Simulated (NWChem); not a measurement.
System: GaNH4F2; SMILES of its parts N.[F][GaH][F]

NWChem input:

```
start job
memory heap 200 mb stack 900 mb global 1100 mb
geometry units angstroms noautoz
  Ga    -0.291010    -0.028028     0.290629
  H     -0.572993    -0.329261     1.799488
  F     -0.643962     1.581209    -0.380852
  F     -0.512428    -1.301460    -0.931677
  N      1.796892     0.138830    -0.081811
  H      2.435079     0.017532     0.702886
  H      1.928398     1.067278    -0.484447
  H      2.002741    -0.559961    -0.796487
end
basis spherical
  Ga library def2-svp
  H library def2-svp
  F library def2-svp
  N library def2-svp
end
dft
  xc becke97-2
  iterations 150
  mulliken
end
task dft energy
```

Structure relaxed at the B3LYP/6-31G* (spherical d) level.

Task: What results follow from this input? (B97-2/def2-SVP.) Quantities: energy (Ha); highest occupied level (eV); orbital gap (eV); dipole (D).

Result: 
```
Item                            Value
---------------------------  --------
energy (Ha)                  -2181.79
highest occupied level (eV)     -8.48
orbital gap (eV)                 8.74
dipole (D)                       5.92
```
